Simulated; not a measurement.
Born–Oppenheimer molecular dynamics of C2H9BFNOSi (16 atoms, charge 0, multiplicity 1). It goes on from the last frame of an earlier run, with new velocities.

All numbers below come from RKS PBE/STO-3G.

```json
{
  "ensemble": "NVT, Langevin thermostat",
  "time step": "0.5 fs",
  "steps asked": "400",
  "set temperature": "300 K",
  "friction": "0.05 /fs",
  "seed": "740118"
}
```

Frames 5 fs apart, positions in Å, forces in eV/Å.

Velocities at 105 fs (Å/ps):

```
C 0.00 10.45 -10.06
O 3.12 -3.42 -1.97
Si 2.67 -2.58 -2.92
C 3.61 -4.50 -6.57
N 3.01 -2.65 -1.24
B 6.75 -6.27 -9.25
F 8.40 -5.16 -0.85
H 14.01 7.05 2.32
H 6.81 -8.15 -23.43
H 17.41 -4.86 -20.84
H 5.32 -1.80 -5.84
H -6.92 -18.42 -3.88
H 6.72 5.09 13.09
H -1.47 32.57 26.28
H 6.82 -6.12 -5.08
H -21.91 -27.05 -12.47
```

```xyz
16
Properties=species:S:1:pos:R:3:forces:R:3 time_fs=105 energy_less_start_eV=0.063 T=353
C 0.600 -2.393 -1.584 0.88 1.74 1.19
O -0.202 -2.214 -0.311 0.62 -0.04 -1.64
Si 0.446 -0.909 0.602 -2.27 0.68 2.52
C -0.830 0.602 0.906 -0.11 -2.92 0.16
N -0.824 1.620 -0.127 1.70 2.43 0.60
B -0.015 2.817 -0.146 -0.92 -0.76 -0.83
F 0.775 3.235 0.845 -0.17 -0.30 -0.15
H -0.003 -3.064 -2.166 -0.63 -1.07 -1.15
H 0.878 -1.474 -2.229 -0.91 -0.66 0.88
H 1.604 -2.848 -1.381 -0.22 -0.33 0.10
H 0.613 -1.460 1.982 0.27 0.26 -0.68
H 1.566 -0.288 0.063 1.84 0.51 -0.70
H -1.832 0.132 1.009 -0.15 0.19 -0.15
H -0.636 1.049 1.888 0.46 0.30 0.39
H -1.462 1.510 -0.921 -0.69 -0.56 -0.82
H -0.152 3.363 -1.194 0.31 0.52 0.29
16
Properties=species:S:1:pos:R:3:forces:R:3 time_fs=110 energy_less_start_eV=0.144 T=347
C 0.611 -2.347 -1.594 -1.90 -3.90 -0.42
O -0.179 -2.232 -0.329 0.45 0.26 -1.42
Si 0.446 -0.914 0.580 0.39 1.70 0.23
C -0.804 0.567 0.889 -0.43 -0.31 1.24
N -0.806 1.631 -0.138 -0.82 -0.54 -1.02
B 0.007 2.777 -0.183 0.49 0.65 0.64
F 0.816 3.211 0.846 -1.20 -0.76 -1.69
H 0.002 -3.143 -2.222 0.98 1.60 0.86
H 0.822 -1.518 -2.261 -0.30 1.55 -0.31
H 1.590 -2.860 -1.464 0.35 0.04 0.51
H 0.672 -1.465 1.883 0.28 -0.21 0.72
H 1.696 -0.352 -0.016 -0.59 -0.30 0.37
H -1.840 0.164 1.035 0.25 0.02 -0.29
H -0.615 1.134 1.859 0.42 -0.93 -0.63
H -1.444 1.444 -0.993 0.95 0.07 1.11
H -0.196 3.263 -1.238 0.68 1.06 0.08
16
Properties=species:S:1:pos:R:3:forces:R:3 time_fs=115 energy_less_start_eV=0.007 T=308
C 0.619 -2.356 -1.589 1.26 0.48 -0.43
O -0.133 -2.253 -0.353 -0.56 0.09 0.05
Si 0.432 -0.909 0.556 0.81 -0.25 1.38
C -0.799 0.535 0.873 0.33 0.69 -0.52
N -0.798 1.641 -0.143 -0.52 -1.88 0.08
B 0.008 2.758 -0.197 1.64 2.17 0.87
F 0.844 3.178 0.836 -1.52 -0.88 -1.93
H 0.086 -3.070 -2.191 -1.15 -0.83 -1.22
H 0.729 -1.383 -2.205 0.13 -1.12 0.71
H 1.623 -2.893 -1.476 -0.24 1.05 0.16
H 0.764 -1.474 1.881 -0.34 0.24 -0.19
H 1.721 -0.476 0.030 -0.11 0.45 -0.16
H -1.849 0.221 0.976 -0.20 -0.41 0.40
H -0.472 1.072 1.781 -0.05 -0.39 0.59
H -1.361 1.393 -0.989 -0.05 0.06 -0.16
H -0.179 3.322 -1.230 0.58 0.53 0.36
16
Properties=species:S:1:pos:R:3:forces:R:3 time_fs=120 energy_less_start_eV=-0.029 T=364
C 0.614 -2.359 -1.588 -0.71 -1.59 -1.32
O -0.110 -2.274 -0.374 -1.55 0.04 1.95
Si 0.421 -0.902 0.538 0.68 -1.23 1.78
C -0.812 0.533 0.846 0.18 0.06 1.03
N -0.784 1.623 -0.149 0.14 -0.02 0.13
B 0.021 2.772 -0.182 1.10 0.64 0.87
F 0.857 3.137 0.817 -0.73 -0.41 -0.47
H 0.067 -3.104 -2.255 0.33 0.63 0.29
H 0.644 -1.395 -2.088 0.55 0.82 -1.14
H 1.619 -2.787 -1.448 0.99 0.08 -0.14
H 0.771 -1.390 1.919 -0.60 0.17 -0.80
H 1.733 -0.533 0.053 0.11 0.72 -0.41
H -1.885 0.205 1.032 0.95 0.11 0.01
H -0.377 0.986 1.790 -0.75 -0.29 -0.45
H -1.247 1.374 -1.033 -0.65 -0.22 -0.81
H -0.046 3.396 -1.161 -0.03 0.49 -0.54
16
Properties=species:S:1:pos:R:3:forces:R:3 time_fs=125 energy_less_start_eV=0.088 T=241
C 0.613 -2.358 -1.604 1.90 2.91 -0.80
O -0.098 -2.286 -0.364 -1.02 -0.52 0.92
Si 0.416 -0.916 0.543 1.23 0.30 0.14
C -0.829 0.528 0.853 1.61 -0.70 -0.28
N -0.768 1.610 -0.150 -0.19 0.88 -0.81
B 0.071 2.776 -0.145 -1.16 0.18 -2.93
F 0.874 3.096 0.811 1.29 0.22 2.37
H 0.125 -3.063 -2.271 -0.33 -0.93 -0.60
H 0.651 -1.329 -2.136 -0.36 -1.15 0.09
H 1.728 -2.570 -1.501 -0.63 -0.57 0.01
H 0.681 -1.311 1.903 -0.05 -0.53 0.43
H 1.767 -0.499 0.021 -1.07 0.19 0.21
H -1.824 0.187 1.131 -1.06 -0.29 -0.39
H -0.421 0.886 1.799 0.29 0.83 0.56
H -1.244 1.362 -1.064 0.06 0.15 0.48
H 0.110 3.519 -1.126 -0.52 -0.96 0.61
16
Properties=species:S:1:pos:R:3:forces:R:3 time_fs=130 energy_less_start_eV=0.020 T=293
C 0.621 -2.339 -1.616 0.51 -0.51 -0.44
O -0.098 -2.315 -0.333 -0.05 -0.36 -0.43
Si 0.432 -0.935 0.551 -1.13 -0.14 2.35
C -0.822 0.506 0.841 -0.17 0.23 2.47
N -0.773 1.615 -0.156 0.05 0.62 -0.28
B 0.104 2.771 -0.160 -1.22 -1.56 -0.50
F 0.904 3.078 0.820 0.86 -0.02 1.80
H 0.146 -3.118 -2.291 0.51 0.25 0.65
H 0.572 -1.394 -2.170 -0.42 0.83 -0.51
H 1.750 -2.496 -1.539 -0.80 -0.53 0.16
H 0.577 -1.365 1.977 0.18 -0.08 -0.84
H 1.654 -0.428 0.042 0.93 0.49 -0.37
H -1.872 0.158 1.161 0.84 0.25 -1.32
H -0.509 0.943 1.871 0.17 -0.32 -1.57
H -1.317 1.381 -1.032 0.20 0.25 0.21
H 0.158 3.444 -1.083 -0.45 0.59 -1.37
16
Properties=species:S:1:pos:R:3:forces:R:3 time_fs=135 energy_less_start_eV=-0.082 T=329
C 0.628 -2.318 -1.642 -1.68 0.34 0.56
O -0.100 -2.330 -0.316 0.64 0.01 -1.38
Si 0.443 -0.958 0.578 0.47 1.24 -0.12
C -0.810 0.485 0.859 0.85 1.09 -1.24
N -0.763 1.621 -0.160 0.83 0.06 1.03
B 0.101 2.760 -0.178 0.59 0.14 -0.47
F 0.934 3.069 0.845 -0.75 -0.36 -0.65
H 0.236 -3.183 -2.201 -0.64 -0.12 -0.50
H 0.432 -1.350 -2.221 0.56 -0.99 0.27
H 1.689 -2.579 -1.550 1.01 0.61 0.19
H 0.488 -1.502 1.899 0.50 -0.21 0.83
H 1.730 -0.309 0.066 -1.10 -0.77 0.58
H -1.845 0.197 0.985 -1.04 -0.68 -0.05
H -0.537 0.952 1.809 0.40 0.17 0.68
H -1.387 1.468 -0.967 -0.42 -0.23 -0.71
H 0.140 3.390 -1.227 -0.23 -0.31 0.99
16
Properties=species:S:1:pos:R:3:forces:R:3 time_fs=140 energy_less_start_eV=-0.029 T=312
C 0.615 -2.298 -1.657 0.09 -1.51 0.85
O -0.107 -2.317 -0.342 0.41 0.55 -0.97
Si 0.447 -0.961 0.610 -1.04 -0.52 0.75
C -0.809 0.500 0.846 -1.17 -0.04 0.65
N -0.749 1.621 -0.139 -1.07 -0.16 -1.52
B 0.116 2.755 -0.167 0.18 -0.53 0.26
F 0.953 3.062 0.854 -0.66 -0.29 -0.86
H 0.263 -3.235 -2.182 -0.11 0.70 -0.10
H 0.384 -1.386 -2.282 0.51 -0.40 0.09
H 1.735 -2.510 -1.493 -0.87 0.94 -0.48
H 0.553 -1.670 1.894 0.18 0.56 0.08
H 1.674 -0.356 0.173 0.67 0.07 -0.16
H -1.907 0.113 0.846 1.71 0.57 0.52
H -0.539 1.017 1.819 -0.53 -0.89 -0.29
H -1.494 1.500 -0.930 1.53 0.24 1.06
H 0.059 3.304 -1.208 0.17 0.71 0.12
16
Properties=species:S:1:pos:R:3:forces:R:3 time_fs=145 energy_less_start_eV=-0.061 T=268
C 0.615 -2.297 -1.660 -0.12 -0.56 0.68
O -0.102 -2.291 -0.368 -0.21 0.13 -0.56
Si 0.433 -0.976 0.635 0.14 -0.73 1.03
C -0.792 0.509 0.841 2.39 0.07 0.13
N -0.745 1.620 -0.128 2.33 0.69 1.50
B 0.146 2.743 -0.149 -0.81 -0.22 -0.58
F 0.979 3.059 0.852 -0.26 -0.29 -0.48
H 0.284 -3.193 -2.211 -0.09 -0.58 -0.01
H 0.404 -1.476 -2.356 -0.11 1.00 -0.18
H 1.714 -2.375 -1.517 0.28 0.08 -0.19
H 0.676 -1.708 1.944 -0.38 0.95 -0.83
H 1.670 -0.416 0.173 0.68 0.20 -0.21
H -1.758 0.105 0.813 -2.70 -0.87 0.46
H -0.558 0.947 1.819 -0.24 -0.05 0.66
H -1.432 1.525 -0.853 -1.37 -0.20 -1.92
H -0.012 3.352 -1.167 0.45 0.39 0.50
16
Properties=species:S:1:pos:R:3:forces:R:3 time_fs=150 energy_less_start_eV=-0.101 T=221
C 0.615 -2.305 -1.668 -0.05 0.64 -1.80
O -0.095 -2.268 -0.395 -0.43 -0.45 -0.33
Si 0.425 -0.997 0.658 1.65 0.98 -2.25
C -0.757 0.500 0.839 -1.84 -1.47 1.50
N -0.728 1.618 -0.125 -0.09 0.21 -0.92
B 0.172 2.726 -0.164 -0.73 1.21 -0.30
F 0.994 3.059 0.846 -0.17 -0.56 -0.46
H 0.305 -3.240 -2.259 0.35 0.69 0.97
H 0.380 -1.441 -2.414 0.03 -0.71 1.07
H 1.744 -2.281 -1.582 -0.38 -0.29 0.08
H 0.678 -1.644 1.876 -0.16 -0.51 1.59
H 1.753 -0.497 0.181 -0.68 -0.12 0.27
H -1.818 0.063 0.916 1.02 0.62 -0.43
H -0.598 0.856 1.889 0.25 0.39 -0.39
H -1.434 1.518 -0.928 0.83 -0.03 0.77
H -0.018 3.493 -1.094 0.39 -0.61 0.61
16
Properties=species:S:1:pos:R:3:forces:R:3 time_fs=155 energy_less_start_eV=-0.085 T=266
C 0.600 -2.300 -1.696 1.58 0.92 0.52
O -0.093 -2.255 -0.439 -0.73 -0.11 1.26
Si 0.433 -1.015 0.667 -0.17 -0.62 0.08
C -0.761 0.468 0.842 0.70 0.33 -0.15
N -0.703 1.620 -0.144 0.99 -0.71 1.19
B 0.176 2.735 -0.192 0.19 0.56 2.20
F 1.013 3.058 0.838 -0.57 -0.83 -1.02
H 0.323 -3.247 -2.151 -0.30 -0.77 -0.84
H 0.421 -1.450 -2.365 -0.95 0.53 -0.80
H 1.720 -2.253 -1.645 0.17 -0.51 0.42
H 0.624 -1.599 2.024 -0.47 0.10 -0.61
H 1.717 -0.544 0.291 0.99 0.51 -0.39
H -1.781 0.119 0.976 -1.00 -0.26 -0.44
H -0.521 0.843 1.837 0.41 0.72 0.68
H -1.379 1.485 -0.899 -0.80 -0.11 -1.13
H -0.024 3.551 -0.991 -0.02 0.25 -0.97
16
Properties=species:S:1:pos:R:3:forces:R:3 time_fs=160 energy_less_start_eV=-0.073 T=296
C 0.605 -2.277 -1.731 0.21 -0.49 -0.65
O -0.108 -2.243 -0.474 -0.40 0.46 1.42
Si 0.441 -1.030 0.688 0.41 0.62 -2.54
C -0.758 0.452 0.837 0.57 1.80 1.00
N -0.682 1.609 -0.175 -0.78 -1.34 -0.56
B 0.170 2.755 -0.187 -0.61 1.38 -0.43
F 1.026 3.049 0.805 -0.16 -0.56 -0.17
H 0.266 -3.282 -2.167 0.21 1.23 -0.32
H 0.409 -1.383 -2.445 0.07 -1.13 0.61
H 1.717 -2.382 -1.607 0.00 0.27 -0.13
H 0.489 -1.580 1.984 -0.06 -0.77 1.13
H 1.780 -0.483 0.335 -0.51 -0.28 0.16
H -1.839 0.151 0.982 0.74 0.23 -0.07
H -0.381 0.956 1.798 -0.79 -0.69 -0.72
H -1.385 1.427 -0.970 0.91 0.50 0.61
H -0.016 3.625 -1.051 0.19 -1.25 0.65
```

Of the whole run (200 fs, mean temperature of the second half 306 K): A run of 0.2 ps of so small a system gives no equilibrium averages. Limits of this set-up: minimal basis.

Run time: 11 min on 1 thread of Intel(R) Xeon(R) 6975P-C (Granite Rapids), with other jobs on the host, peak memory 0.11 GiB.
